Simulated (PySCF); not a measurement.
Isomers of C6H8F4.

All values: B3LYP/def2-SVPD (PySCF) at PBE0-D3(BJ)/def2-SVP geometries, gas phase, one conformer each. Core orbitals are frozen in the response; Δα² is half the sum of the squared differences of the principal polarisabilities.

Problem. Rank by HOMO–LUMO gap, highest first.
A. `[CH3:1]/[C:2](=[CH:3]/[CH2:4][F:5])[CH2:6][C:7]([F:8])([F:9])[F:10]` with C2–C3–C4–F5 47°, C1–C2–C6–C7 -87°
B. `[F:1][CH:2]([F:3])[CH:4]1[C@@H:5]([F:6])[CH2:7][CH2:8][C@@H:9]1[F:10]` with F1–C2–C4–C5 174°, C2–C4–C5–F6 -39°, C4–C5–C7–C8 29°, C5–C7–C8–C9 -7°, C7–C8–C9–F10 98°
C. `[CH3:1][C:2]([CH3:3])([F:4])[CH2:5][C:6]([F:7])=[C:8]([F:9])[F:10]` with C1–C2–C5–C6 58°, C2–C5–C6–F7 -81°
D. `[CH3:1]/[CH:2]=[C:3](/[CH2:4][F:5])[CH2:6][C:7]([F:8])([F:9])[F:10]` with C2–C3–C4–F5 128°, C2–C3–C6–C7 90°
E. `[F:1][C:2]([F:3])([F:4])[CH2:5][C:6]1([F:7])[CH2:8][CH2:9][CH2:10]1` with C2–C5–C6–F7 60°, C5–C6–C8–C9 101°, C6–C8–C9–C10 18°, C8–C9–C10–C6 -18°, C5–C6–C10–C9 -97°

Solution. B (9.39 eV), E (9.01 eV), C (7.02 eV), D (6.88 eV), A (6.52 eV).

Problem. Rank by dipole moment, lowest first.
A. `[CH3:1]/[CH:2]=[C:3](\[CH2:4][F:5])[CH2:6][C:7]([F:8])([F:9])[F:10]` with C2–C3–C4–F5 -132°, C2–C3–C6–C7 -92°
B. `[F:1][C:2]([F:3])([F:4])[CH2:5][C:6]1([F:7])[CH2:8][CH2:9][CH2:10]1` with C2–C5–C6–F7 60°, C5–C6–C8–C9 101°, C6–C8–C9–C10 18°, C8–C9–C10–C6 -18°, C5–C6–C10–C9 -97°
C. `[CH3:1][C@:2]1([F:3])[CH2:4][C@@H:5]([C:6]([F:7])([F:8])[F:9])[CH2:10]1` with C1–C2–C4–C5 -99°, C2–C4–C5–C6 -139°, C4–C5–C10–C2 18°, C1–C2–C10–C5 99°
D. `[CH3:1]/[C:2](=[CH:3]/[CH2:4][F:5])[CH2:6][C:7]([F:8])([F:9])[F:10]` with C2–C3–C4–F5 47°, C1–C2–C6–C7 -87°
E. `[F:1][CH:2]([F:3])[CH:4]1[C@@H:5]([F:6])[CH2:7][CH2:8][C@@H:9]1[F:10]` with F1–C2–C4–C5 174°, C2–C4–C5–F6 -39°, C4–C5–C7–C8 29°, C5–C7–C8–C9 -7°, C7–C8–C9–F10 98°

Solution. E (1.08 D), D (2.38 D), C (2.58 D), A (2.82 D), B (3.36 D).

Problem. Rank by vertical ionisation energy (ΔSCF), lowest first.
A. `[F:1][C:2]([F:3])([F:4])[CH2:5][C:6]1([F:7])[CH2:8][CH2:9][CH2:10]1` with C2–C5–C6–F7 60°, C5–C6–C8–C9 101°, C6–C8–C9–C10 18°, C8–C9–C10–C6 -18°, C5–C6–C10–C9 -97°
B. `[F:1][CH:2]([F:3])[CH:4]1[C@@H:5]([F:6])[CH2:7][CH2:8][C@@H:9]1[F:10]` with F1–C2–C4–C5 174°, C2–C4–C5–F6 -39°, C4–C5–C7–C8 29°, C5–C7–C8–C9 -7°, C7–C8–C9–F10 98°
C. `[CH3:1][C:2]([CH3:3])([F:4])[CH2:5][C:6]([F:7])=[C:8]([F:9])[F:10]` with C1–C2–C5–C6 58°, C2–C5–C6–F7 -81°
D. `[CH3:1]/[CH:2]=[C:3](\[CH2:4][F:5])[CH2:6][C:7]([F:8])([F:9])[F:10]` with C2–C3–C4–F5 -132°, C2–C3–C6–C7 -92°

Solution. C (9.43 eV), D (9.65 eV), A (10.99 eV), B (11.17 eV).

All values together:

```json
{"SMILES": "C/C=C(/CF)CC(F)(F)F", "μ (D)": "2.53", "HOMO (eV)": "-7.48", "LUMO (eV)": "-0.60", "α (Å³)": "11.51", "Δα (Å³)": "3.87", "ΔSCF removal energy (eV)": "9.68"}
{"SMILES": "C[C@]1(F)C[C@@H](C(F)(F)F)C1", "μ (D)": "2.58", "HOMO (eV)": "-8.91", "LUMO (eV)": "0.13", "α (Å³)": "10.74", "Δα (Å³)": "1.89", "ΔSCF removal energy (eV)": "11.16"}
{"SMILES": "FC(F)C1[C@@H](F)CC[C@@H]1F", "μ (D)": "1.08", "HOMO (eV)": "-9.11", "LUMO (eV)": "0.28", "α (Å³)": "10.46", "Δα (Å³)": "0.95", "ΔSCF removal energy (eV)": "11.17"}
{"SMILES": "C/C=C(\\CF)CC(F)(F)F", "μ (D)": "2.82", "HOMO (eV)": "-7.46", "LUMO (eV)": "-0.63", "α (Å³)": "11.54", "Δα (Å³)": "4.18", "ΔSCF removal energy (eV)": "9.65"}
{"SMILES": "C/C(=C/CF)CC(F)(F)F", "μ (D)": "2.38", "HOMO (eV)": "-7.38", "LUMO (eV)": "-0.86", "α (Å³)": "11.46", "Δα (Å³)": "3.73", "ΔSCF removal energy (eV)": "9.58"}
{"SMILES": "CC(C)(F)CC(F)=C(F)F", "μ (D)": "2.97", "HOMO (eV)": "-7.03", "LUMO (eV)": "-0.01", "α (Å³)": "11.41", "Δα (Å³)": "3.60", "ΔSCF removal energy (eV)": "9.43"}
{"SMILES": "FC(F)(F)CC1(F)CCC1", "μ (D)": "3.36", "HOMO (eV)": "-8.81", "LUMO (eV)": "0.20", "α (Å³)": "10.72", "Δα (Å³)": "1.61", "ΔSCF removal energy (eV)": "10.99"}
```

Conformers: `[CH3:1]/[CH:2]=[C:3](/[CH2:4][F:5])[CH2:6][C:7]([F:8])([F:9])[F:10]` with C2–C3–C4–F5 128°, C2–C3–C6–C7 90°; `[CH3:1][C@:2]1([F:3])[CH2:4][C@@H:5]([C:6]([F:7])([F:8])[F:9])[CH2:10]1` with C1–C2–C4–C5 -99°, C2–C4–C5–C6 -139°, C4–C5–C10–C2 18°, C1–C2–C10–C5 99°; `[F:1][CH:2]([F:3])[CH:4]1[C@@H:5]([F:6])[CH2:7][CH2:8][C@@H:9]1[F:10]` with F1–C2–C4–C5 174°, C2–C4–C5–F6 -39°, C4–C5–C7–C8 29°, C5–C7–C8–C9 -7°, C7–C8–C9–F10 98°; `[CH3:1]/[CH:2]=[C:3](\[CH2:4][F:5])[CH2:6][C:7]([F:8])([F:9])[F:10]` with C2–C3–C4–F5 -132°, C2–C3–C6–C7 -92°; `[CH3:1]/[C:2](=[CH:3]/[CH2:4][F:5])[CH2:6][C:7]([F:8])([F:9])[F:10]` with C2–C3–C4–F5 47°, C1–C2–C6–C7 -87°; `[CH3:1][C:2]([CH3:3])([F:4])[CH2:5][C:6]([F:7])=[C:8]([F:9])[F:10]` with C1–C2–C5–C6 58°, C2–C5–C6–F7 -81°; `[F:1][C:2]([F:3])([F:4])[CH2:5][C:6]1([F:7])[CH2:8][CH2:9][CH2:10]1` with C2–C5–C6–F7 60°, C5–C6–C8–C9 101°, C6–C8–C9–C10 18°, C8–C9–C10–C6 -18°, C5–C6–C10–C9 -97°.

Problem. By how much does the ΔSCF value exceed −ε(HOMO) over the species that have both?

Solution. By 2.06 to 2.40 eV, 2.21 eV on average, over 7 species.

Run times: 7 timed runs behind this (TDDFT B3LYP/def2-SVPD; inputs of 18 atoms) needed 2.5 to 9.3 min of wall time each (median 5.5 min), on one thread of various Arm Neoverse and Intel Xeon processors. The hosts were shared, so the times are rough.
